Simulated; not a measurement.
Reactions of CH6B2ClNO, SMILES `CB(N)B(O)Cl`.

Calculated with an electronic-structure code (gas phase, PBE0-D4/def2-TZVP geometries, no zero-point term in ΔE). CBS: MP2 limit from def2 TZ/QZ plus the TZ coupled-cluster correction, frozen cores. This one scheme is used for every species. Functionals use def2-TZVPP. def2 core potentials past Kr. For Te outer-core shells are correlated without core-valence functions, which leaves a few kJ/mol of doubt a bond. Each species was taken in one conformer, which may not be the lowest.

| reaction | B2PLYP (eV) | ωB97X-V (eV) | r2SCAN-D4 (eV) | PBE0-D4 (eV) |
| --- | --- | --- | --- | --- |
| `CB(N)B(O)Cl` + CH₃OH → `COB(O)Cl` + `CBN` | -1.55 | -1.50 | -1.52 | -1.44 |
| `CB(N)B(O)Cl` + H–F → `CB(N)F` + `OBCl` | -1.74 | -1.67 | -1.69 | -1.58 |
| `CB(N)B(O)Cl` + H₂Te → `CB(N)[TeH]` + `OBCl` | -0.71 | -0.65 | -0.69 | -0.68 |
| `CB(N)B(O)Cl` + `O[SiH2]C=S` → `CB(N)[SiH2]O` + `OB(Cl)C=S` | 0.01 | 0.02 | 0.01 | -0.02 |
| `CB(N)B(O)Cl` + SiH₄ → `OB([SiH3])Cl` + `CBN` | 0.00 | 0.02 | 0.00 | -0.01 |
| `CB(N)B(O)Cl` + `N[SiH2][SiH3]` → `NB(O)Cl` + `CB(N)[SiH2][SiH3]` | -0.79 | -0.79 | -0.87 | -0.89 |

Problem. Give the CCSD(T)/CBS values in the same order. (Best estimate.)

Solution. The calculation gave: -1.47, -1.57, -0.74, 0.03, 0.02, -0.78 eV.

Largest T1 diagnostic: 0.015, for `O[SiH2]C=S`.

Wall-clock times of runs on species here (2 to 15 atoms): PBE0-D4/def2-TZVPP single point (17 runs), 0.15 to 7.5 s each; PBE0-D4/def2-TZVP vibrational analysis (12 runs), 1.2 s to 3.6 min each. They ran on 2 to 4 threads of various AMD EPYC, Arm Neoverse and Intel Xeon processors (where recorded). Some hosts were shared, and the program was a development build.
